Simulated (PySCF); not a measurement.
Start geometry of trimethyl phosphate (`COP(=O)(OC)OC`) from GFN2-xTB (Å):
```
atom  x, y, z in Å
C1     2.3191   -1.1228    0.0569
O2     1.0087   -1.0376   -0.4796
P3     0.0016    0.0039    0.1858
O4     0.0610    0.1005    1.6471
O5    -1.4054   -0.4358   -0.4216
C6    -2.1290   -1.4502    0.2562
O7     0.3163    1.3502   -0.6086
C8    -0.2000    2.5605   -0.0785
H9     2.9644   -0.3755   -0.4070
H10    2.2956   -0.9617    1.1362
H11    2.6894   -2.1232   -0.1664
H12   -1.8053   -2.4349   -0.0842
H13   -3.1821   -1.3029    0.0172
H14   -1.9717   -1.3694    1.3333
H15   -0.2014    2.5224    1.0123
H16    0.4491    3.3637   -0.4264
H17   -1.2173    2.7250   -0.4364
```

Task: What comes out of this run: PySCF, PBE0/def2-SV(P) geometry optimisation, gas phase?

Result: 
```
atom  x, y, z in Å
C1     2.3048   -1.1285    0.1383
O2     0.9516   -1.0297   -0.2707
P3    -0.0115    0.0529    0.4106
O4     0.0851    0.1769    1.8803
O5    -1.4419   -0.3599   -0.1770
C6    -2.1722   -1.4239    0.4070
O7     0.3201    1.3717   -0.4327
C8    -0.2056    2.6241   -0.0302
H9     2.9050   -0.3217   -0.3178
H10    2.3879   -1.0737    1.2375
H11    2.6790   -2.1019   -0.2133
H12   -1.7669   -2.3962    0.0761
H13   -3.2133   -1.3291    0.0629
H14   -2.1400   -1.3658    1.5087
H15   -0.1347    2.7474    1.0643
H16    0.3919    3.4022   -0.5290
H17   -1.2600    2.7178   -0.3446
```

The energy falls by 1.4 kcal/mol over 7 energy and gradient evaluations, the largest force component goes from 0.0195 to 3.6e-04 Eh/bohr, and the atoms move by 0.120 Å rms after alignment. Among the bonds, P3=O4, C1–H9, C1–H10, C6–H12, C6–H14, C8–H15 and C8–H17 change most and about equally (+0.012 to +0.013 Å). Bonds longer at the end by more than 0.005 Å: 13 of 16; shorter: 0. Among the angles that change most is P3–O7–C8, from 117.5° to 120.1°. Rotational constants go from 1871, 1869, 1205 to 1838, 1822, 1184 MHz. The orientation of the end geometry is arbitrary; only internal coordinates are fixed.

The run used 134 basis functions and 46 SCF cycles in all. Time: 48 s of wall time; peak memory 0.64 GiB. Hardware: Intel Xeon Platinum 8488C, one thread, on a shared host.

No frequency check. One conformer, not necessarily the lowest.
